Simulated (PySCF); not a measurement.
## C₆ coefficients of unlike pairs at BP86

Calculated with PySCF 2.14 from the dipole response of each species, C₆(A,B) = (3/π) ∫ α_A(iu) α_B(iu) du, in atomic units, from isotropic polarisabilities. For ions this is the dispersion term alone; charge-induced terms of lower order in 1/R come first.

| species | configuration | basis | relativity | α (bohr³) | C₆ (like pair) |
| --- | --- | --- | --- | --- | --- |
| N⁺ | [He] 2s2 2p2 (3P) | aug-cc-pCVTZ-DK with one added diffuse shell each of s, p, d, f type (8s7p5d3f) | spin-free X2C | 3.909 | 8.498 |
| Co³⁺ | [Ar] 3d6 (5D) | aug-cc-pVDZ-DK (7s6p4d2f) | spin-free X2C | 1.889 | 4.447 |
| N²⁺ | [He] 2s2 2p1 (2P) | aug-cc-pCVTZ-DK (7s6p4d2f) | spin-free X2C | 2.575 | 3.655 |
| Rn | [Rn] (1S) | aug-cc-pVTZ-PP with ECP60MDF (6s5p4d2f) | core potential | 35.49 | 433.6 |

(1) Estimate C₆ for Co³⁺ with N⁺.

No spin-orbit coupling is included.

The other pairs:

```
     pair     C₆
  N²⁺, N⁺  5.571
N²⁺, Co³⁺  3.758
 Rn, Co³⁺  37.07
   Rn, N⁺  59.25
  Rn, N²⁺  38.86
```

Results:

(1) The integral gives 5.711. The combination rule 2 C_A C_B / (C_A α_B/α_A + C_B α_A/α_B) gives 5.679 and the geometric mean 6.147.
